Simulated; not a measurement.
Results of a calculation; reference values are marked as such.
The nobelium ion No45+, 57 electrons, occupied as [Kr] 4d10 4f11. Level of theory: non-relativistic Kohn-Sham, LB94 model potential, spin-polarised, spherical densities, point nucleus; open shells are filled with parallel spins first (spin-orbit coupling, left out, can overturn this in heavy ions); relativity is left out, which matters for an element this heavy (a radial shooting solver on a logarithmic mesh with Libxc functionals).

Unscreened Slater integrals over Kohn-Sham orbitals (eV). They are taken over the spin-up orbitals.

\begin{tabular}{lr}
integral & value \\ \hline
F0(4f,4f) & 90.331 \\
F2(4f,4f) & 48.114 \\
F4(4f,4f) & 31.462 \\
F6(4f,4f) & 23.039 \\
F0(4f,4d) & 85.118 \\
F2(4f,4d) & 42.260 \\
F4(4f,4d) & 27.336 \\
G1(4f,4d) & 42.740 \\
G3(4f,4d) & 29.585 \\
G5(4f,4d) & 21.761 \\
F0(4f,4p) & 83.325 \\
F2(4f,4p) & 41.260 \\
G2(4f,4p) & 30.908 \\
G4(4f,4p) & 23.000 \\
F0(4d,4d) & 82.110 \\
F2(4d,4d) & 42.073 \\
F4(4d,4d) & 28.605 \\
F0(4d,4p) & 80.540 \\
F2(4d,4p) & 41.403 \\
G1(4d,4p) & 50.327 \\
G3(4d,4p) & 32.506 \\
F0(4p,4p) & 79.327 \\
F2(4p,4p) & 41.630 \\
\end{tabular}

Derived for the open shells (J is the average intra-shell exchange parameter used in DFT+U). 4f: F4/F2 = 0.654, F6/F2 = 0.479, J = (286 F2 + 195 F4 + 250 F6)/6435 = 3.987 eV.

Time and hardware: the calculation behind this took 0.19 s on one thread (processor not recorded).
